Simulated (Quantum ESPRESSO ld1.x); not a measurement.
Q: The aim is the californium ion Cf3+ in [Rn] 5f9. What will ld1.x (Quantum ESPRESSO 7.5) do with this input?

```
 &input
    zed=98.0,
    iswitch=1,
    rel=1,
    dft='PW',
    config='[Rn] 5f9',
    tr2=1e-22,
    prefix='ld1',
    max_out_wfc=37,
    file_charge='ld1.rho',
 /
```

A: Usable despite the warning. The threshold lies below the rounding noise, so the cycle runs to its limit and warns, but the energy differs from the sound run by less than 1e-5 hartree.

Output (excerpt):

```
     Program LD1 v.7.5 starts

     Message from routine scf:
     warning: convergence not achieved
     --------------------------- All-electron run ----------------------------

     scalar relativistic calculation

     atomic number is 98.00
     dft =PW   lsd =0 sic =0 latt =0  beta=0.20 tr2=1.0E-22
     Exchange-correlation= PW
                           (   1   4   0   0   0   0   0)
     mesh =2149 r(mesh) =  99.38811 a.u. xmin = -8.00 dx = 0.00800
     1 Ry =  13.60569312 eV, c = 137.03599908

     n l     nl                  e(Ry)          e(Ha)          e(eV)
     1 0     1S 1( 2.00)     -9978.6914     -4989.3457   -135767.0132
     2 0     2S 1( 2.00)     -1914.1626      -957.0813    -26043.5091
     2 1     2P 1( 6.00)     -1550.2096      -775.1048    -21091.6763
     3 0     3S 1( 2.00)      -494.4806      -247.2403     -6727.7518
     3 1     3P 1( 6.00)      -395.0641      -197.5321     -5375.1212
     4 0     4S 1( 2.00)      -132.0594       -66.0297     -1796.7593
     4 1     4P 1( 6.00)       -99.7084       -49.8542     -1356.6018
     3 2     3D 1(10.00)      -317.6987      -158.8493     -4322.5110
     5 0     5S 1( 2.00)       -31.8181       -15.9090      -432.9069
     5 1     5P 1( 6.00)       -21.4828       -10.7414      -292.2881
     4 2     4D 1(10.00)       -70.2794       -35.1397      -956.2005
     6 0     6S 1( 2.00)        -6.2600        -3.1300       -85.1718
     5 2     5D 1(10.00)       -11.4952        -5.7476      -156.4002
     4 3     4F 1(14.00)       -40.1171       -20.0585      -545.8209
     6 1     6P 1( 6.00)        -3.8022        -1.9011       -51.7316
     5 3     5F 1( 9.00)        -2.4337        -1.2169       -33.1122

     final scf error:  4.2E-18 reached in 201 iterations

     Etot =  -65856.154011 Ry,  -32928.077006 Ha, -896018.621736 eV

     Ekin =   79966.372831 Ry,   39983.186415 Ha, 1087997.928892 eV
     Encl = -168873.999145 Ry,  -84436.999573 Ha,-2297647.808824 eV
     Eh   =   24078.484547 Ry,   12039.242273 Ha,  327604.471612 eV
     Exc  =   -1027.012243 Ry,    -513.506122 Ha,  -13973.213416 eV
```

Run on one thread of a shared host, so times are rough (Intel(R) Xeon(R) Processor @ 2.60GHz): 1.4 s of CPU time, 1.4 s wall, 201 iterations on 2149 mesh points, peak memory 30 MiB.
